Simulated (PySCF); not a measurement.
B3LYP has the VWN-RPA correlation part, as in Gaussian. Delta-SCF ions had no search for a lower state. Excitations are Tamm–Dancoff values on a coarser integration grid. The basis has no diffuse functions, so Rydberg states are missing or too high.

# C₃H₇O, SMILES `CC(C)=[OH+]` (charge 1, multiplicity 1)

Method: B3LYP-D3(BJ)/def2-TZVP (PySCF 2.14.0).

```yaml
HOMO: -16.32 eV
HOMO–LUMO gap: 8.16 eV
LUMO: -8.15 eV
S1 excitation (TDA): 6.48 eV
S1 oscillator strength: 0.000
brightest of the four lowest singlets (TDA): 7.90 eV
T1 excitation (TDA): 5.87 eV
S1–T1 gap (TDA): 0.61 eV
vertical ionisation energy (Delta-SCF): 18.92 eV
vertical electron affinity (Delta-SCF): 5.65 eV
total_energy: -193.5725 Ha
cost: around 3 core-minutes (rough)
```

```xyz
11

C     -1.1281    -0.5819    -0.0343
C      0.0051     0.3531    -0.0519
C      1.3865    -0.0767     0.1775
O     -0.1624     1.5994    -0.2661
H     -2.0307    -0.1749    -0.4886
H     -0.8495    -1.5271    -0.5035
H     -1.3358    -0.8156     1.0195
H      1.7405    -0.5211    -0.7647
H      2.0356     0.7570     0.4340
H      1.4258    -0.8727     0.9224
H     -1.0864     1.8599    -0.4478
```
Charge +1, spin multiplicity 1.
